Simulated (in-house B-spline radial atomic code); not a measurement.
The outermost shell (largest non-relativistic mean radius) with and without relativity; Dirac values are averaged over j. Computed with a B-spline radial code for spherical atoms: non-relativistic Hartree-Fock and Dirac-Hartree-Fock, averages of the configuration (point nuclei without relativity, finite nuclei with it).

For ions that NIST doesn't list, the configuration is carried over from the isoelectronic series.

```
 ion      configuration  outermost shell  radius non-relativistic (bohr)  radius Dirac (bohr)  radius change (%)  level non-relativistic (eV)  level Dirac (eV)  spin-orbit splitting (eV)
Md3+          [Rn] 5f12               6p                          1.6434               1.5146             -7.839                      -55.944           -62.447                     18.447
No3+          [Rn] 5f13                ?                               ?                    ?                  ?                            ?                 ?                          ?
Lr3+          [Rn] 5f14                ?                               ?                    ?                  ?                            ?                 ?                          ?
Rf3+      [Rn] 5f14 7s1               7s                          3.2751               2.7935            -14.705                      -26.044           -30.696                          -
Db3+      [Rn] 5f14 6d2                ?                               ?                    ?                  ?                            ?                 ?                          ?
Sg3+      [Rn] 5f14 6d3               6d                          1.9191               1.9807             3.2093                      -35.776           -33.711                     1.4716
Bh3+      [Rn] 5f14 6d4               6d                          1.8446               1.8998             2.9959                      -37.711           -35.572                     1.7705
Hs3+  [Rn] 5f14 6d4 7s1               7s                          2.9635               2.4308            -17.976                      -29.032           -36.414                          -
Mt3+  [Rn] 5f14 6d5 7s1               7s                          2.9019               2.3566            -18.791                      -29.689           -37.823                          -
Ds3+  [Rn] 5f14 6d5 7s2               7s                          2.7759               2.2639            -18.444                      -31.343           -39.754                          -
Rg3+  [Rn] 5f14 6d6 7s2               7s                          2.7245               2.1999            -19.255                      -31.974           -41.191                          -
Cn3+  [Rn] 5f14 6d7 7s2               7s                          2.6764               2.1393            -20.069                      -32.583           -42.647                          -
```

(1) Fill in the row of No3+.

(2) Fill in the row of Lr3+.

(3) Fill in the row of Db3+.

Results:

(1) outermost shell: 6p; radius non-relativistic (bohr): 1.6244; radius Dirac (bohr): 1.4921; radius change (%): -8.1428; level non-relativistic (eV): -56.581; level Dirac (eV): -63.528; spin-orbit splitting (eV): 19.616.

(2) outermost shell: 6p; radius non-relativistic (bohr): 1.6061; radius Dirac (bohr): 1.4704; radius change (%): -8.4476; level non-relativistic (eV): -57.199; level Dirac (eV): -64.607; spin-orbit splitting (eV): 20.844.

(3) outermost shell: 6d; radius non-relativistic (bohr): 2.0028; radius Dirac (bohr): 2.0719; radius change (%): 3.4544; level non-relativistic (eV): -33.825; level Dirac (eV): -31.835; spin-orbit splitting (eV): 1.1928.

Timing: 24 timed runs behind this took 0.11 to 3.3 s of wall time each (median 0.95 s), on one thread (processor not recorded).
